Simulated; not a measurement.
(Me2Ga-mu-SMe)2 (C6H18Ga2S2), 28 atoms. Hardware: 4 threads of Arm Neoverse V1 on a shared host.

Problem. How many basis functions does each of these runs have, and roughly what does it cost? LDA (SPW92)/def2-TZVP, charge 0 singlet, energy, from earlier orbitals; PBE-D4/def2-SVP, charge 1 doublet, energy, from earlier orbitals; PBE-D4/def2-SVP, charge 0 triplet at the geometry of the charge 0 singlet, energy, from earlier orbitals; PBE-D4/def2-SVP, charge 1 doublet, relaxation, 7 steps; r2SCAN-D4/def2-SVP, charge 0 triplet at the geometry of the charge 0 singlet, energy, from earlier orbitals; PBE-D4/def2-SVP, charge 1 doublet at the geometry of the charge 0 singlet, energy, from earlier orbitals; r2SCANh-D4/def2-SVP, charge 1 doublet at the geometry of the charge 0 singlet, energy, from earlier orbitals; r2SCAN-D4/def2-TZVP, charge 0 singlet, energy, from earlier orbitals; PBE-D4/def2-TZVP, charge 0 singlet, energy and forces, from earlier orbitals; PBE-D4/def2-SVP, charge 0 singlet, relaxation, 5 steps; PBE-D4/def2-SVP, charge 0 singlet, energy, from earlier orbitals; PBE0-D4/def2-SVP, charge 1 doublet, energy, from earlier orbitals.

Solution. Other jobs shared the machine, so times can vary by a factor of up to 3.

```
                                                                                                         run  functions  fitting or Cholesky vectors  wall time  peak host memory (GiB)
                                            PBE-D4/def2-SVP, charge 0 singlet, energy, from earlier orbitals        274                         3112      8.5 s                    0.63
                                      LDA (SPW92)/def2-TZVP, charge 0 singlet, energy, from earlier orbitals        464                         3130      9.5 s                     1.5
                                            PBE-D4/def2-SVP, charge 1 doublet, energy, from earlier orbitals        274                         3112       15 s                    0.72
                                PBE-D4/def2-TZVP, charge 0 singlet, energy and forces, from earlier orbitals        464                         3130       18 s                     1.5
    PBE-D4/def2-SVP, charge 1 doublet at the geometry of the charge 0 singlet, energy, from earlier orbitals        274                         3112       21 s                    0.75
                                        r2SCAN-D4/def2-TZVP, charge 0 singlet, energy, from earlier orbitals        464                         3130       28 s                     1.6
                                                      PBE-D4/def2-SVP, charge 0 singlet, relaxation, 5 steps        274                         3112       29 s                    0.62
                                           PBE0-D4/def2-SVP, charge 1 doublet, energy, from earlier orbitals        274                         2778       29 s                     1.7
    PBE-D4/def2-SVP, charge 0 triplet at the geometry of the charge 0 singlet, energy, from earlier orbitals        274                         3112       47 s                     1.6
                                                      PBE-D4/def2-SVP, charge 1 doublet, relaxation, 7 steps        274                         3112       66 s                    0.67
r2SCANh-D4/def2-SVP, charge 1 doublet at the geometry of the charge 0 singlet, energy, from earlier orbitals        274                         2779       66 s                     1.9
 r2SCAN-D4/def2-SVP, charge 0 triplet at the geometry of the charge 0 singlet, energy, from earlier orbitals        274                         3112    1.7 min                     1.7
```
